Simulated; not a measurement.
A set of 12 reactions (ligand exchange), with CCSD(T)/CBS values in kJ/mol:

```csv
reaction,ΔE
`[O]=[W]([OH])([OH])([Cl])[Cl]` + HCl → `[O]=[W]([OH])([Cl])([Cl])[Cl]` + H₂O,-3.4
`[NH2][GaH][AsH2]` + NH₃ → `N[AsH2]` + `[NH2][GaH2]`,109.2
`[NH2][GaH][AsH2]` + `CC(=O)O` → `CC(=O)O[AsH2]` + `[NH2][GaH2]`,90.5
`CO[SiH2]CCl` + CH₃NH₂ → `CN[SiH2]CCl` + CH₃OH,40.7
`[NH2][In]([OH])[BH]S` + H₂S → `[NH2][In]([OH])[SH]` + `BS`,-81.3
`[OH][Ge][N]([SiH3])[SiH3]` + CH₃OH → `C[O][Ge][OH]` + `[SiH3]N[SiH3]`,-20.4
`FC[CH2][ZnH]` + `[OH][GeH3]` → `[ZnH][O][GeH3]` + `CCF`,-83.9
`[NH2][In]([OH])[BH]S` + `O[SiH3]` → `[NH2][In]([OH])[O][SiH3]` + `BS`,-41.6
`[NH2][In]([OH])[BH]S` + CH₃OH → `COBS` + `[NH2][InH][OH]`,-118.7
`[F][GaH][B](S)Cl` + HCl → `SB(Cl)Cl` + `[F][GaH2]`,-68.3
`OC(Cl)[O][SbH2]` + `CCN` → `CC[NH][SbH2]` + `OC(O)Cl`,21.2
`C=[CH][Al]([CH3])[OH]` + H₂Se → `[CH3][Al]([OH])[SeH]` + `C=C`,-118.9
```

Gas-phase electronic energies from the program, PBE0-D4/def2-TZVP geometries. CCSD(T)/CBS adds triple-zeta CCSD(T) − MP2 to the extrapolated MP2 energy (def2 sets, frozen cores). This one scheme is used for every species. DFT in def2-TZVPP. B3LYP here is the variant with VWN-RPA as its local correlation; programs differ in this. Elements past krypton have def2 core potentials. For As, Ga, Ge, In, Sb, Se, W outer-core shells are correlated without core-valence functions, which leaves a few kJ/mol of doubt a bond. Scalar relativity is left out up to krypton. One conformer a species, not always the lowest.

(1) Give the mean, mean absolute and largest difference (level minus CCSD(T)/CBS, kJ/mol) for: PBE-D4, B3LYP-D4, ωB97M-V, PBE, PBE0, B3LYP, MP2/def2-TZVPP, SCS-MP2/def2-TZVPP, CCSD/def2-TZVPP, CCSD(T)/def2-TZVPP, HF/def2-QZVPP, MP2/def2-QZVPP, MP2/CBS(def2), CCSD/CBS(def2). (An estimate is asked.)

The largest T1 diagnostic in the set is 0.021, for `[O]=[W]([OH])([OH])([Cl])[Cl]` (customary mark 0.02).

CCSD(T)/CBS is a level of theory with its own doubt, and the functionals carry their triple-zeta basis error, so these figures describe this set and don't rank the functionals.

Results:

(1) The program gave:
| level | mean | mean absolute | largest |
| --- | --- | --- | --- |
| PBE-D4 | 2.9 | 4.5 | 15.5 |
| B3LYP-D4 | -1.2 | 4.6 | -9.5 |
| ωB97M-V | -1.4 | 5.8 | -10.9 |
| PBE | 2.1 | 5.0 | 16.0 |
| PBE0 | 0.7 | 4.0 | 12.7 |
| B3LYP | -2.5 | 6.6 | -16.0 |
| MP2/def2-TZVPP | -2.4 | 2.8 | -10.5 |
| SCS-MP2/def2-TZVPP | -4.2 | 4.9 | -10.7 |
| CCSD/def2-TZVPP | -1.1 | 3.4 | 9.6 |
| CCSD(T)/def2-TZVPP | -0.4 | 2.7 | 6.8 |
| HF/def2-QZVPP | -11.6 | 15.5 | -27.9 |
| MP2/def2-QZVPP | -2.5 | 2.9 | -12.3 |
| MP2/CBS(def2) | -2.0 | 3.7 | -14.7 |
| CCSD/CBS(def2) | -0.7 | 1.6 | -3.2 |

Wall-clock times of runs on species here (2 to 13 atoms): PBE-D4/def2-TZVPP single point (40 runs), 0.2 to 7 s each on 2 to 4 threads; B3LYP-D4/def2-TZVPP single point (40 runs), 0.25 to 15 s each on 2 to 4 threads; wB97M-V/def2-TZVPP single point (40 runs), 0.55 to 26 s each on 2 to 4 threads; CCSD(T)/def2-QZVPP single point (14 runs), 0.95 to 87 s each on 2 to 4 threads, plus one NVIDIA H100 GPU for 5 of the runs; MP2/def2-QZVPP single point (24 runs), 3.6 to 42 s each on 2 to 4 threads, plus one NVIDIA H100 GPU for one of the runs; PBE0-D4/def2-TZVP vibrational analysis (36 runs), 0.8 s to 4.2 min each on 2 to 4 threads. They ran on various AMD EPYC, Arm Neoverse and Intel Xeon processors (where recorded). Some hosts and some GPUs were shared, and the program was a development build.
